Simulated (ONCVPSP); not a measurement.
# Pseudopotential generation for iodine (I): ONCV, PBEsol, scalar-relativistic.

The input file (ONCVPSP 4.0.1):

```
# ATOM AND REFERENCE CONFIGURATION
# atsym  z   nc   nv     iexc    psfile
  I 53.00    9    2  -116133      upf
#
#   n    l    f
    1    0    2.00
    2    0    2.00
    2    1    6.00
    3    0    2.00
    3    1    6.00
    3    2   10.00
    4    0    2.00
    4    1    6.00
    4    2   10.00
    5    0    2.00
    5    1    5.00
#
# PSEUDOPOTENTIAL AND OPTIMIZATION
# lmax
    2
#
#   l,   rc,      ep,       ncon, nbas, qcut
    0    1.55    0.00    4    8    4.90
    1    2.25    0.00    5    9    4.40
    2    2.20    0.24    3    7    5.10
#
# LOCAL POTENTIAL
# lloc, lpopt,  rc(5),   dvloc0
    4    2    1.10    1.00
#
# VANDERBILT-KLEINMAN-BYLANDER PROJECTORs
# l, nproj, debl
    0    1    2.10
    1    2    0.80
    2    2    3.20
#
# MODEL CORE CHARGE
# icmod, fcfact, rcfact
    3    1.50    1.70
#
# LOG DERIVATIVE ANALYSIS
# epsh1, epsh2, depsh
   -2.00    5.00    0.02
#
# OUTPUT GRID
# rlmax, drl
    6.00    0.01
#
# TEST CONFIGURATIONS
# ncnf
    4
# nvcnf
#   n    l    f
    2
    5    0    2.00
    5    1    4.00
#
    2
    5    0    2.00
    5    1    3.00
#
    2
    5    0    2.00
    5    1    2.00
#
    2
    5    0    2.00
    5    1    1.00
#
```

Command:

```bash
oncvpsp.x < I.dat > I.out
```

Output (shortened: citation, most of the input echo, consistency checks and plot data are left out):

```
ONCVPSP  (Optimized Norm-Conservinng Vanderbilt PSeudopotential)
scalar-relativistic version 4.0.1

#   n    l    f        energy (Ha)
    1    0    2.00    -1.2115762E+03
    2    0    2.00    -1.8720166E+02
    2    1    6.00    -1.6804546E+02
    3    0    2.00    -3.7774001E+01
    3    1    6.00    -3.1567419E+01
    3    2   10.00    -2.2266573E+01
    4    0    2.00    -6.6270152E+00
    4    1    6.00    -4.6810755E+00
    4    2   10.00    -1.8451748E+00
    5    0    2.00    -6.4122055E-01
    5    1    5.00    -2.6083573E-01

Reference configufation results
  iterations    25
  all-electron total energy (Ha)   -7.11342622D+03

Begin loop to  construct optimized pseudo wave functions
and semi-local pseudopoentials for all angular momenta

Calculating optimized projector #   1

 for l=   0

    Fraction of norm inside rc  0.274351
    Optimizing pswf for qcut=   4.91 a_B^-1,  ecut=  12.03 Ha
    Residual kinetic energy error=  8.40D-04 Ha
 ERROR pspot:  first pseudo wave function has node,          program will stop
 ERROR pspot: try changing psp parameters for this l
```

The run stopped because the optimised pseudo-wave of the first projector has a node, so the radial equation cannot be inverted for a potential.

The run took about 0.19 s on one core of a shared server CPU.
